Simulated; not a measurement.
Reactions of CH₅ClFNSi, SMILES `C[Si](N)(F)Cl`.

Gas-phase electronic energies from the program, PBE0-D4/def2-TZVP geometries. CCSD(T)/CBS adds triple-zeta CCSD(T) − MP2 to the extrapolated MP2 energy (def2 sets, frozen cores). This one scheme is used for every species. DFT in def2-TZVPP. B3LYP here is the variant with VWN-RPA as its local correlation; programs differ in this. No spin–orbit coupling; open shells (•) take unrestricted orbitals. For Ge, V outer-core shells are correlated without core-valence functions, which leaves a few kJ/mol of doubt a bond. Scalar relativity is left out up to krypton. One conformer a species, not always the lowest. Close contacts that the SMILES don't draw, and that count in the energies: Cl···B 2.13 Å in `BC(Cl)CC`.

| reaction | CCSD(T)/CBS(def2) (kJ/mol) |
| --- | --- |
| `C[Si](N)(F)Cl` + BH₃ → `B[Si](C)(N)F` + HCl | 135 |
| `C[Si](N)(F)Cl` + H–F → `N[Si](F)(F)Cl` + CH₄ | -142 |
| `C[Si](N)(F)Cl` → `[CH3]`• + `N[Si](F)Cl`• | 423 |
| `C[Si](N)(F)Cl` + `BC(Cl)CC` → `B[Si](C)(N)F` + `CCC(Cl)Cl` | 218 |
| `C[Si](N)(F)Cl` + H₂O → `C[Si](O)(F)Cl` + NH₃ | ? |
| `C[Si](N)(F)Cl` + `CO[SiH](Cl)[GeH3]` → `CO[Si](C)(N)F` + `Cl[SiH](Cl)[GeH3]` | -10 |
| `C[Si](N)(F)Cl` + `[NH2][V](=[O])([Cl])[Cl]` → `N[Si](N)(F)Cl` + `[CH3][V](=[O])([Cl])[Cl]` | ? |

(1) Fill in the missing values. (Estimate.)

Largest T1 diagnostic: 0.032, for `[NH2][V](=[O])([Cl])[Cl]`, so its coupled-cluster energy is less sure.

Answers

(1) Computed: `C[Si](N)(F)Cl` + H₂O → `C[Si](O)(F)Cl` + NH₃: -45.8 kJ/mol; `C[Si](N)(F)Cl` + `[NH2][V](=[O])([Cl])[Cl]` → `N[Si](N)(F)Cl` + `[CH3][V](=[O])([Cl])[Cl]`: +28.2 kJ/mol.

Wall-clock times of runs on species here (2 to 14 atoms): PBE0-D4/def2-TZVPP single point (20 runs), 0.15 to 13 s each on 2 to 4 threads, plus one NVIDIA H100 GPU for one of the runs; PBE0-D4/def2-TZVP vibrational analysis (15 runs), 0.8 s to 3.4 min each on 2 to 4 threads. They ran on various AMD EPYC, Arm Neoverse and Intel Xeon processors (where recorded). Some hosts and some GPUs were shared, and the program was a development build.
